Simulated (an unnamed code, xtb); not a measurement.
C2H9NSi2: which of two isomers lies lower

We compare I, `C=CN([SiH3])[SiH3]`, a singlet, with II, `CC1[SiH2]N[SiH2]1`, a singlet. Both are isolated molecules in the gas phase, relaxed with PBE-D3(BJ)/def2-SVP; the shapes shown needn't be the lowest conformers.

I (Å):

| atom | x (Å) | y (Å) | z (Å) |
| --- | --- | --- | --- |
| C | 0.1785 | 0.4400 | -0.2605 |
| C | -0.0979 | -0.4909 | 0.6801 |
| N | -1.3322 | -0.7091 | 1.3214 |
| Si | -1.3559 | -1.8135 | 2.7110 |
| Si | -2.7527 | 0.2271 | 0.8028 |
| H | -0.5626 | 1.1740 | -0.6149 |
| H | 1.1809 | 0.4825 | -0.7070 |
| H | 0.7057 | -1.1845 | 0.9921 |
| H | -0.7933 | -1.1837 | 3.9590 |
| H | -0.5132 | -3.0133 | 2.3749 |
| H | -2.7783 | -2.2157 | 2.9613 |
| H | -2.9969 | 0.0158 | -0.6655 |
| H | -3.9103 | -0.2745 | 1.6132 |
| H | -2.5662 | 1.7007 | 1.0470 |

II (Å):

| atom | x (Å) | y (Å) | z (Å) |
| --- | --- | --- | --- |
| C | -1.3062 | 1.7447 | 1.6264 |
| C | -0.1643 | 0.7199 | 1.6490 |
| N | 0.8922 | -0.7463 | -0.1955 |
| Si | -0.4669 | -1.0170 | 0.8927 |
| Si | 1.2509 | 0.8854 | 0.3644 |
| H | -1.7397 | 1.8541 | 0.6106 |
| H | -2.1363 | 1.4541 | 2.3041 |
| H | -0.9641 | 2.7523 | 1.9435 |
| H | 0.2600 | 0.6209 | 2.6718 |
| H | -0.3022 | -2.1925 | 1.8271 |
| H | -1.8130 | -1.1652 | 0.2216 |
| H | 1.3242 | -1.3345 | -0.9087 |
| H | 1.0283 | 1.9815 | -0.6523 |
| H | 2.6431 | 1.0693 | 0.9213 |

Q: Estimate which is lower in electronic energy at CCSD(T)/def2-SVP + ΔMP2/def2-TZVPP, and by roughly how much.

A: The CCSD(T)/def2-SVP + ΔMP2/def2-TZVPP calculation puts structure II lower, by 1.096 eV.

Level by level:

| level | geometry | E(II) − E(I) (eV) | departure from the last row (eV) | job, with rough time for the two |
| --- | --- | --- | --- | --- |
| GFN2-xTB | GFN2-xTB | +0.239 | +1.334 | optimisation |
| HF/STO-3G | GFN2-xTB | −1.477 | −0.381 | single point, 0.79 s |
| r2SCAN-D4/def2-SVP | GFN2-xTB | −1.179 | −0.083 | single point, 5.1 s |
| PBE-D3(BJ)/def2-SVP | PBE-D3(BJ)/def2-SVP | −1.067 | +0.029 | optimisation, 75 s |
| HF/def2-SVP | PBE-D3(BJ)/def2-SVP | −0.864 | +0.232 | part of the CCSD(T) run |
| MP2/def2-SVP | PBE-D3(BJ)/def2-SVP | −1.062 | +0.034 | part of the CCSD(T) run |
| CCSD(T)/def2-SVP | PBE-D3(BJ)/def2-SVP | −0.914 | +0.181 | single point |
| CCSD(T)/def2-SVP + ΔMP2/def2-TZVPP | PBE-D3(BJ)/def2-SVP | −1.096 |  | single point, 48 s |

As drawn, II has 1 C–C, 2 C–Si, 1 C–H, 1 N–H in place of 1 C=C, 1 C–N, 2 Si–H. Structure I has no ring, II a 4-membered ring.

GFN2-xTB puts the two in the other order. The largest departure from CCSD(T)/def2-SVP + ΔMP2/def2-TZVPP is that of GFN2-xTB, 1.334 eV. The last row adds to CCSD(T) the change of the MP2 difference between the two basis sets, here −0.181 eV, a large step that makes the value less sure.

With thermal terms from frequencies at re-optimised GFN2-xTB minima (ideal gas, soft modes damped towards free rotors, one conformer each, 298.15 K, 1 atm): the zero-point term adds +0.184 eV; ΔH is −0.939 and ΔG −0.860 eV.

The correlated steps freeze 13 core orbitals. Run with the unnamed code, xtb 6.7.1; the last row on 2 threads of Intel(R) Xeon(R) Processor @ 2.70GHz on a shared host.
